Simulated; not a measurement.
Values are calculated unless marked as measured or tabulated.
Species: Cl6+. Configuration: [He] 2s1.75 2p6 3s1.25 (fractional occupations, a model configuration).

Level of theory: non-relativistic Kohn-Sham, r2SCAN, spin-polarised, spherical densities, point nucleus; open shells are filled with parallel spins first; meta-GGA in the generalised Kohn-Sham scheme (a radial shooting solver on a logarithmic mesh with Libxc functionals).

Energy parts (hartree):
part                       energy
total                  -446.92958
kinetic                 446.54270
electron-nucleus      -1016.56141
Hartree                 148.06084
exchange-correlation    -24.97172

Orbitals (lengths in bohr, moments of r in powers of bohr; r(max) is where P^2 peaks):
| orbital | occ. | eigenvalue (hartree) | r(max) | <r^2> | <r> |
|---|---|---|---|---|---|
| 1s up | 1 | -105.7326 | 0.05991 | 0.01122 | 0.09137 |
| 1s down | 1 | -105.7006 | 0.05993 | 0.01123 | 0.09139 |
| 2s up | 1 | -13.58234 | 0.3608 | 0.2284 | 0.4391 |
| 2s down | 0.75 | -13.52296 | 0.3612 | 0.2286 | 0.4395 |
| 2p up | 3 | -11.35376 | 0.2999 | 0.1976 | 0.3995 |
| 2p down | 3 | -11.29783 | 0.2998 | 0.1974 | 0.3994 |
| 3s up | 1 | -3.99527 | 1.151 | 1.815 | 1.265 |
| 3s down | 0.25 | -3.83794 | 1.160 | 1.859 | 1.280 |

The highest occupied level is 3s down at -104.44 eV. The density falls to 0.001 e/bohr^3 at r = 2.39 bohr. Spin moment in Bohr magnetons: 1.

The calculation behind this needed 0.13 s (wall time) on one thread (processor not recorded).
